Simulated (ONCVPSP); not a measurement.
**Pu: ONCV pseudisation with LDA (Perdew-Wang 92), fully relativistic reference atom.**

- Element: Pu
- Generator: ONCVPSP 4.0.1
- Type: optimised norm-conserving Vanderbilt (ONCV)
- Functional: LDA (Perdew-Wang 92)
- Relativity: fully relativistic
- Frozen core: [Xe] 4f14 5d10
- Valence charge: 16
- Reference configuration: 5f6 6s2 6p6 6d0.5 7s1.5
- Partial waves: 6s+7s: rc 2.70 bohr, ncon 4, nbas 8, qcut 4.9 1/bohr, 2 projectors; 6p: rc 3.00 bohr, ncon 4, nbas 7, qcut 4.4 1/bohr, 2 projectors, debl 0.9 Ha; 6d: rc 4.00 bohr, ncon 4, nbas 9, qcut 4.7 1/bohr, 3 projectors, debl 0.9 Ha; 5f: rc 1.15 bohr, ncon 5, nbas 8, qcut 10.8 1/bohr, 2 projectors, debl 2 Ha
- Local potential: polynomial inside 0.75 bohr (lpopt 5, dvloc0 0 Ha)
- Core correction: Teter function, fcfact 5.5, rcfact 1.75

Open shells are filled in proportion to 2j + 1.

All-electron outer shells of the reference configuration (LDA (PZ), scalar-relativistic, ld1.x):

| shell | level (eV) | outermost node (bohr) | outermost maximum (bohr) |
| --- | --- | --- | --- |
| 5d | -105.75 | 0.41 | 0.76 |
| 6s | -48.95 | 0.75 | 1.29 |
| 6p | -22.26 | 0.85 | 1.56 |
| 7s | -3.95 | 1.69 | 3.47 |
| 5f | -1.86 | 0.42 | 0.99 |
| 6d | -1.36 | 1.03 | 2.51 |

Q: Does the generator finish with these settings?

A: Yes, a potential is produced and its reference levels are reproduced.

Q: Estimate the cutoffs (Ha) at which the residual kinetic energy of the hardest occupied pseudo-wave falls to 1 and 0.1 mHa per electron.

A: 90 Ha and 175 Ha.

Q: Does the potential have ghost states?

A: Ghosts flagged at negative energy: s at -715.2 eV, s at -30.6 eV, p3/2 at -451.4 eV, d5/2 at -160.1 eV, p1/2 at -379.9 eV and 1 more; GHOST(+) flagged for p3/2 at 68.5 eV. A true bound ghost makes a file unfit for plane-wave use.

Q: Which valence shell sets the plane-wave cutoff?

A: 5f: 90 Ha for 1 mHa per electron, against 7 Ha for 7s.

Its largest configuration-test error is +1.4 meV (5f6 6s2 6p6 6d0 7s1). 2 of 4 tests not solved or not reliable.

Timing: the ONCVPSP run behind this needed 12 s on one thread (processor not recorded). The command was `oncvpspr.x < Pu.dat > Pu.out`.
